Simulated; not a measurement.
Reactions of C$_{2}$H$_{8}$SSi, SMILES `CCS[SiH3]`.

Calculated with an electronic-structure code (gas phase, PBE0-D4/def2-TZVP geometries, no zero-point term in ΔE). CBS: MP2 limit from def2 TZ/QZ plus the TZ coupled-cluster correction, frozen cores. This one scheme is used for every species. Functionals use def2-TZVPP. Elements past krypton have def2 core potentials. For Br, Cd, Mg outer-core shells are correlated without core-valence functions, which leaves a few kJ/mol of doubt a bond. Scalar relativity is left out up to krypton. One conformer a species, not always the lowest. Close contacts that the SMILES don't draw, and that count in the energies: S···Al 2.50 Å in `[AlH2][O]CS[SiH3]`.

| reaction | PBE0-D4 (kJ/mol) | MP2/CBS(def2) (kJ/mol) | CCSD(T)/CBS(def2) (kJ/mol) |
| --- | --- | --- | --- |
| `CCS[SiH3]` + `C[O][AlH][SiH2]S` → `C[O][AlH][SiH2][SiH3]` + `CCSS` | 113 | 136 | 125 |
| `CCS[SiH3]` + `[OH][Cd][Br]` → `[SiH3][O][Cd][Br]` + `CCS` | -41 | -48 | -51 |
| `CCS[SiH3]` + `[OH][AlH2]` → `[AlH2][O]CS[SiH3]` + CH₄ | 8 | 26 | 22 |
| `CCS[SiH3]` + `CO[SiH2]S` → `CO[SiH2]S[SiH3]` + `CCS` | -15 | -15 | -14 |
| `CCS[SiH3]` + `[OH][Mg][SH]` → `[SiH3][O][Mg][SH]` + `CCS` | -56 | -63 | -68 |
| `CCS[SiH3]` + `CS[Si]O` → `CS[Si]O[SiH3]` + `CCS` | -27 | -33 | -37 |
| `CCS[SiH3]` + `CCSS` → `CCSSCC` + `[SiH3]S` | -18 | -19 | -17 |
| `CCS[SiH3]` + `O=C[SiH2][SiH2][SiH3]` → `[SiH3][SiH2][SiH2][SiH3]` + `CCSC=O` | -13 | 6 | 4 |
| `CCS[SiH3]` + `CCCO` → `CCCOCC` + `[SiH3]S` | 22 | 30 | 23 |
| `CCS[SiH3]` + `C#CCC` → `C#CCCC` + `CS[SiH3]` | 3 | 4 | 3 |

Largest T1 diagnostic: 0.016, for `O=C[SiH2][SiH2][SiH3]`.

Wall-clock times of runs on species here (4 to 18 atoms): PBE0-D4/def2-TZVPP single point (26 runs), 0.25 to 7.5 s each on 2 to 4 threads, plus one NVIDIA H100 GPU for 2 of the runs; PBE0-D4/def2-TZVP vibrational analysis (21 runs), 1.7 s to 6.6 min each on 2 to 4 threads, plus one NVIDIA H100 GPU for 2 of the runs. They ran on various AMD EPYC, Arm Neoverse and Intel Xeon processors (where recorded). Some hosts and some GPUs were shared, and the program was a development build.
